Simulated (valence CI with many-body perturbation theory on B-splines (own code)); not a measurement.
E1 line list for Og87+

Computed by relativistic CI+MBPT: three valence electrons over a frozen Dirac-Fock core [Ar] 3d10, radial functions for each j: 11 s, 11 p, 10 d, 8 f, 5 g, 2 h, with the one-electron correlation potential Σ1, the two-electron term Σ2, the three-electron term Σ3, Breit, model QED; selected CI, second order for the rest, scaled by the run's own slope (own B-spline code, finite nucleus).

The last digits are not significant, and no measured levels were compared; by estimate large intervals hold to a few tenths of a per cent, small ones and those within an open d or f shell to about a per cent. The list stops below the first excitations out of the core. The start configuration was taken from a lighter ion of the sequence.

Lines 101 to 150 of 512 in falling wavelength, among levels below 3493.0 eV, chosen from the strongest by gf and those to the six lowest levels. Wavelengths and rates use the calculated energies. Electric multipoles are in the length gauge, E1 and E2 with the static RPA response of the core. Weak lines are less certain than strong ones. Lines between different terms over intervals too small for the method are left out, as are lines whose strength nearly cancels. The highest levels of a list are the least certain.

Levels are named by their leading jj configuration (3d3/2^4 stands for four electrons in 3d with j = 3/2), which in mixed levels can hold well under half, so a name can repeat and another be missing. Letters in brackets count levels of one name in rising energy.

```csv
λ vac (nm),Upper,Lower,A (s⁻¹),log gf,Branch %
4.607,(4s 4p1/2 4f7/2) J=7/2 [a],(4s^2 4f5/2) J=5/2,9.92e+06,-4.60,0.0
4.502,(4s 4p1/2 4d3/2) J=3/2 [a],(4s 4p1/2 4p3/2) J=1/2,1.25e+09,-2.82,0.0
4.451,(4s 4p1/2 4d3/2) J=3/2 [a],(4s 4p1/2 4p3/2) J=3/2 [b],5.96e+10,-1.15,2.2
4.336,(4p1/2 4p3/2 4d3/2) J=3/2 [a],(4p1/2 4p3/2^2) J=1/2,2.88e+10,-1.49,0.1
4.323,(4p1/2 4p3/2 4d3/2) J=1/2 [a],(4p1/2 4p3/2^2) J=1/2,2.75e+10,-1.81,0.1
4.294,(4s 4p3/2 4d3/2) J=3/2 [a],(4s 4p3/2^2) J=3/2,6.41e+09,-2.15,0.0
4.283,(4s 4p3/2 4d3/2) J=1/2 [a],(4s 4p3/2^2) J=3/2,2.79e+10,-1.81,0.1
4.274,(4s 4p3/2 4d3/2) J=5/2 [a],(4s 4p3/2^2) J=3/2,1.92e+10,-1.50,0.0
4.238,(4s 4p1/2 4f7/2) J=5/2,(4s^2 4f5/2) J=5/2,1.02e+09,-2.78,0.1
4.227,(4s 4p3/2 4d3/2) J=3/2 [a],(4s 4p3/2^2) J=1/2,1.76e+10,-1.73,0.0
4.216,(4s 4p3/2 4d3/2) J=1/2 [a],(4s 4p3/2^2) J=1/2,2.12e+10,-1.95,0.0
4.185,(4s 4p1/2 4d3/2) J=5/2,(4s 4p1/2 4p3/2) J=3/2 [b],1.81e+10,-1.54,11.0
4.177,(4s 4p1/2 4f5/2) J=5/2 [a],(4s 4p1/2 4d5/2) J=3/2,1.09e+07,-4.77,0.0
4.174,(4p1/2 4p3/2 4d3/2) J=5/2 [a],(4p1/2 4p3/2^2) J=5/2,8.63e+10,-0.87,0.2
4.148,(4s 4p1/2 4d3/2) J=3/2 [a],(4s 4p1/2 4p3/2) J=5/2,1.95e+10,-1.70,0.7
4.142,(4s 4p1/2 4f5/2) J=5/2 [a],(4s 4p1/2 4d5/2) J=5/2 [b],1.38e+10,-1.67,0.6
4.134,(4p1/2 4p3/2 4d3/2) J=5/2 [a],(4p1/2 4p3/2^2) J=3/2,2.01e+07,-4.51,0.0
4.110,(4p1/2 4p3/2 4d3/2) J=3/2 [a],(4p1/2 4p3/2^2) J=5/2,5.27e+10,-1.27,0.1
4.072,(4p1/2 4p3/2 4d3/2) J=3/2 [a],(4p1/2 4p3/2^2) J=3/2,5.56e+10,-1.26,0.1
4.069,(4p1/2^2 4f7/2) J=7/2,(4s 4p1/2 4f5/2) J=5/2 [b],2.14e+08,-3.37,0.0
4.061,(4p1/2 4p3/2 4d3/2) J=1/2 [a],(4p1/2 4p3/2^2) J=3/2,4.14e+10,-1.69,0.1
4.007,(4p1/2 4p3/2 4d3/2) J=7/2,(4p1/2 4p3/2^2) J=5/2,2.51e+10,-1.32,0.1
4.001,(4s 4p1/2 4f5/2) J=5/2 [a],(4s 4p1/2 4d5/2) J=7/2,2.54e+09,-2.44,0.1
3.989,(4p1/2^2 4d3/2) J=3/2,(4p1/2^2 4p3/2) J=3/2,1.10e+11,-0.98,22.7
3.946,(4p1/2^2 4f7/2) J=7/2,(4s 4p1/2 4f5/2) J=7/2,6.11e+08,-2.94,0.1
3.936,(4s 4p1/2 4f5/2) J=7/2,(4s 4p1/2 4d5/2) J=5/2 [b],1.71e+09,-2.50,0.1
3.919,(4s 4p1/2 4d3/2) J=3/2 [a],(4s 4p1/2 4p3/2) J=3/2 [a],2.40e+10,-1.66,0.9
3.916,(4s 4p1/2 4d3/2) J=5/2,(4s 4p1/2 4p3/2) J=5/2,7.82e+10,-0.97,47.4
3.900,(4s 4p1/2 4d3/2) J=1/2,(4s 4p1/2 4p3/2) J=1/2,4.86e+10,-1.65,0.1
3.888,(4p1/2 4p3/2 4d3/2) J=3/2 [b],(4p1/2 4p3/2^2) J=1/2,2.61e+10,-1.63,0.0
3.871,(4s 4p3/2 4d3/2) J=3/2 [b],(4s 4p3/2^2) J=3/2,5.11e+10,-1.34,0.0
3.862,(4s 4p1/2 4d3/2) J=1/2,(4s 4p1/2 4p3/2) J=3/2 [b],1.04e+10,-2.33,0.0
3.850,(4s 4p1/2 4f5/2) J=5/2 [b],(4s 4p1/2 4d5/2) J=3/2,1.27e+09,-2.77,0.1
3.846,(4p1/2 4p3/2 4d3/2) J=1/2 [b],(4p1/2 4p3/2^2) J=1/2,1.62e+10,-2.14,0.0
3.844,(4s 4p1/2 4f5/2) J=3/2,(4s 4p1/2 4d5/2) J=3/2,2.02e+10,-1.75,0.8
3.837,(4s 4p1/2 4d3/2) J=3/2 [b],(4s 4p1/2 4p3/2) J=1/2,1.83e+10,-1.79,0.0
3.828,(4p1/2^2 4f5/2) J=5/2,(4p1/2^2 4d5/2) J=5/2,3.44e+10,-1.34,1.4
3.820,(4s 4p1/2 4f5/2) J=5/2 [b],(4s 4p1/2 4d5/2) J=5/2 [b],1.36e+10,-1.75,0.6
3.819,(4s 4p3/2 4d3/2) J=3/2 [a],(4s 4p3/2^2) J=5/2,6.51e+10,-1.24,0.1
3.818,(4s 4p1/2 4f5/2) J=5/2 [a],(4s 4p1/2 4d5/2) J=5/2 [a],1.44e+10,-1.73,0.6
3.816,(4s 4p3/2 4d3/2) J=3/2 [b],(4s 4p3/2^2) J=1/2,1.82e+10,-1.80,0.0
3.814,(4s 4p1/2 4f5/2) J=3/2,(4s 4p1/2 4d5/2) J=5/2 [b],2.06e+09,-2.75,0.1
3.808,(4s 4p1/2 4f5/2) J=7/2,(4s 4p1/2 4d5/2) J=7/2,2.95e+10,-1.29,1.4
3.805,(4s 4p3/2 4d3/2) J=5/2 [b],(4s 4p3/2^2) J=3/2,5.59e+09,-2.14,0.0
3.803,(4s 4p3/2 4d3/2) J=5/2 [a],(4s 4p3/2^2) J=5/2,1.97e+10,-1.59,0.0
3.800,(4s 4p1/2 4d3/2) J=3/2 [b],(4s 4p1/2 4p3/2) J=3/2 [b],1.39e+10,-1.92,0.0
3.778,(4s^2 4f5/2) J=5/2,(4s^2 4d5/2) J=5/2,2.05e+10,-1.58,1.0
3.760,(4s 4p3/2 4d3/2) J=1/2 [b],(4s 4p3/2^2) J=3/2,4.94e+10,-1.68,0.0
3.758,(4p1/2^2 4f7/2) J=7/2,(4s 4p1/2 4f5/2) J=5/2 [a],3.24e+08,-3.26,0.0
3.721,(4s^2 4d3/2) J=3/2,(4s^2 4p3/2) J=3/2,5.21e+10,-1.36,0.1
```

(1) How does gf follow from A for the line at 3.946 nm?

Answers

(1) gf = 1.4992 × (2J+1)_upper × A / σ², with σ = 2534245 cm⁻¹ and 2J+1 = 8: gf = 0.00114.

Timing: the calculation behind this took 52 s on one thread of Intel Xeon Platinum 8488C (Sapphire Rapids). The host was shared with other jobs, which can slow a run.
